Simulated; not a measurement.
Reactions of `OCO[SiH2][SiH3]`.

Program: an electronic-structure code. Geometries: PBE0-D4/def2-TZVP. ΔE: electronic, gas phase. CBS: MP2 limit from def2 TZ/QZ plus the TZ coupled-cluster correction, frozen cores. This one scheme is used for every species. DFT in def2-TZVPP. Elements past krypton have def2 core potentials. For In outer-core shells are correlated without core-valence functions, which leaves a few kJ/mol of doubt a bond. Scalar relativity is left out up to krypton. One conformer a species, not always the lowest.

| reaction | CCSD(T)/CBS(def2) (kcal/mol) |
| --- | --- |
| `OCO[SiH2][SiH3]` + H–F → `F[SiH2][SiH3]` + `OCO` | -11.8 |
| `OCO[SiH2][SiH3]` + `CO[SiH2]OC` → `CO[SiH2]O[SiH3]` + `C[SiH2]OCO` | ? |
| `OCO[SiH2][SiH3]` + `C[N]([SiH3])[ZnH]` → `C[SiH2]OCO` + `[SiH3][N]([SiH3])[ZnH]` | -42.7 |
| `OCO[SiH2][SiH3]` + `N[SiH2][CH2][AlH2]` → `[AlH2][CH2][SiH2][SiH3]` + `N[SiH2]OCO` | -8.6 |
| `OCO[SiH2][SiH3]` + H–F → `OCO[SiH2]F` + SiH₄ | ? |
| `OCO[SiH2][SiH3]` → `CO[SiH](O)[SiH3]` | -39.6 |
| `OCO[SiH2][SiH3]` + `[SH][InH2]` → `[SiH3][SiH2][S][InH2]` + `OCO` | 0.0 |
| `OCO[SiH2][SiH3]` → `OCO[SiH3]` + `[SiH2]` | ? |
| `OCO[SiH2][SiH3]` → `O[SiH2]C[SiH2]O` | -65.7 |
| `OCO[SiH2][SiH3]` + `BNCC=C` → `BN([SiH3])CC=C` + `OCO[SiH3]` | -9.7 |

Q: Fill in the missing values. (An estimate is asked.)

A: The calculation gave: `OCO[SiH2][SiH3]` + `CO[SiH2]OC` → `CO[SiH2]O[SiH3]` + `C[SiH2]OCO`: -53.2 kcal/mol; `OCO[SiH2][SiH3]` + H–F → `OCO[SiH2]F` + SiH₄: -39.4 kcal/mol; `OCO[SiH2][SiH3]` → `OCO[SiH3]` + `[SiH2]`: +55.1 kcal/mol.

Largest T1 diagnostic: 0.015, for `C[N]([SiH3])[ZnH]`.

Wall-clock times of runs on species here (2 to 16 atoms): PBE0-D4/def2-TZVPP single point (22 runs), 0.15 to 12 s each on 2 to 4 threads, plus one NVIDIA H100 GPU for one of the runs; PBE0-D4/def2-TZVP vibrational analysis (17 runs), 0.9 s to 4.1 min each on 2 to 4 threads. They ran on various AMD EPYC, Arm Neoverse and Intel Xeon processors (where recorded). Some hosts and some GPUs were shared with other jobs. The program was a development build.
